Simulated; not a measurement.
Po, configuration [Hg] 6p4. Calculated with a radial shooting solver on a logarithmic mesh with Libxc functionals: Dirac Kohn-Sham, exchange-only LDA, spin-unpolarised, spherical densities, point nucleus; open shells are shared between the two j in proportion to 2j + 1.

Normalised radial functions P(r) = r R(r) (large component), r in bohr:

r,5d5/2
0.001296,0.0000
0.001757,0.0000
0.0024,0.0001
0.003253,0.0002
0.004444,0.0006
0.006071,0.0013
0.008228,0.0031
0.01124,0.0071
0.01536,0.0158
0.02081,0.0332
0.02843,0.0677
0.03884,0.1278
0.05264,0.2148
0.07192,0.3159
0.09747,0.3686
0.1332,0.2783
0.1819,-0.0175
0.2465,-0.3874
0.3368,-0.5306
0.4601,-0.1894
0.6236,0.4532
0.852,0.9592
1.164,0.9923
1.577,0.6822
2.155,0.3218
2.921,0.1061
3.99,0.0214
5.451,0.0024
7.387,0.0001
10.09,0.0000

5d5/2: eigenvalue -30.370 eV, 2 radial nodes at r = 0.179, 0.507 bohr, <r> = 1.20 bohr, 90 % of the charge inside 1.79 bohr.

Run time: the run behind this took 0.2 s of wall time on one thread (processor not recorded).
